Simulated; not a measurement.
Reactions of C3H9NSi (`CC=NC[SiH3]`).

Program: an electronic-structure code. Geometries: PBE0-D4/def2-TZVP. ΔE: electronic, gas phase. CBS: MP2 limit from def2 TZ/QZ plus the TZ coupled-cluster correction, frozen cores. This one scheme is used for every species, atoms too. For atomizations the MP2-based limit and the directly extrapolated one differ by several kJ/mol either way, and by 10 to 25 for some Ge, Se and Sn compounds, so smaller differences from it don't rank the levels. Double bonds are as drawn, so ΔE can hold a change between cis and trans. DFT in def2-TZVPP. No spin–orbit coupling; open shells (•) take unrestricted orbitals. Spin–orbit coupling would lower the free atoms: a little for C, Si. Elements past krypton have def2 core potentials. For Se, Te outer-core shells are correlated without core-valence functions, so the limit isn't a true one: a few kJ/mol of doubt a bond, and 10 to 20 or more in all where bonds break to atoms. Scalar relativity is left out up to krypton. Each species was taken in one conformer, which may not be the lowest.

| reaction | B2PLYP (kcal/mol) |
| --- | --- |
| `C/C=N/C[SiH3]` + `F[SiH]1CC1` → `F[Si]1([SiH3])CC1` + `C/C=N/C` | -3.6 |
| `C/C=N/C[SiH3]` → `C=NC[SiH2]C` | -4.4 |
| `C/C=N/C[SiH3]` → `C=C([SiH3])NC` | 6.1 |
| `C/C=N/C[SiH3]` + `CC(N)O` → `CC(O)N[SiH3]` + `C/C=N/C` | -13.2 |
| `C/C=N/C[SiH3]` → 3 C• + 9 H• + N• + Si• | 1228.0 |
| `C/C=N/C[SiH3]` + H₂ → `C/C=N/C` + SiH₄ | -8.8 |
| `C/C=N/C[SiH3]` + `OB(O)[TeH]` → `OB(O)[Te][SiH3]` + `C/C=N/C` | -17.8 |
| `C/C=N/C[SiH3]` → `CC(=N)C[SiH3]` | -9.0 |
| `C/C=N/C[SiH3]` + H₂Te → `C/C=N\C[TeH]` + SiH₄ | 8.4 |
| `C/C=N/C[SiH3]` + H₂Se → `[SiH3][SeH]` + `C/C=N/C` | -16.5 |

(1) Give the CCSD(T)/CBS values in the same order. (Estimate.)

Largest T1 diagnostic: 0.012, for `OB(O)[TeH]`.

Answers

(1) The program gave: -3.6, -5.1, 5.4, -12.8, 1237.7, -7.0, -18.5, -10.4, 6.8, -16.6 kcal/mol.

Wall-clock times of runs on species here (2 to 14 atoms): PBE0-D4/def2-TZVPP single point (17 runs), 0.05 to 21 s each; PBE0-D4/def2-TZVP relaxation (17 runs), 0.15 s to 2.8 min each; PBE0-D4/def2-TZVP vibrational analysis (13 runs), 0.15 s to 3.7 min each; CCSD(T)/def2-TZVPP single point (17 runs), 0.1 s to 15 min each. They ran on 2 to 4 threads of various AMD EPYC, Arm Neoverse and Intel Xeon processors (where recorded). Some hosts were shared, and the program was a development build.
